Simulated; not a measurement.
Values are calculated unless marked as measured or tabulated.
Successive ionisation energies (eV) of one element, from differences of total energies of ions in their ground configurations, starting at charge 66: 7580.4, 8046.8, 8193.0, 8339.6, 8486.3, 9360.3, 9521.4, 9871.8, 10019.7, 21262, 21655, 22049, 22444, 25687, 26153, 26832, 27189, 108517, 109945. Code: a radial shooting solver on a logarithmic mesh with Libxc functionals. Model: Dirac Kohn-Sham, PBE, spin-unpolarised, spherical densities, finite nucleus; open shells fill j = l - 1/2 first; Fermi nuclear charge, rms radius 5.5391 fm. Which element is it?

Answer. Astatine (Z = 85). The first species listed is At66+ in [Ar] 3d1, the last At84+ in 1s1.

Cost: 19 timed runs behind this needed 0.02 to 0.06 s of wall time each (median 0.04 s), on one thread (processor not recorded).
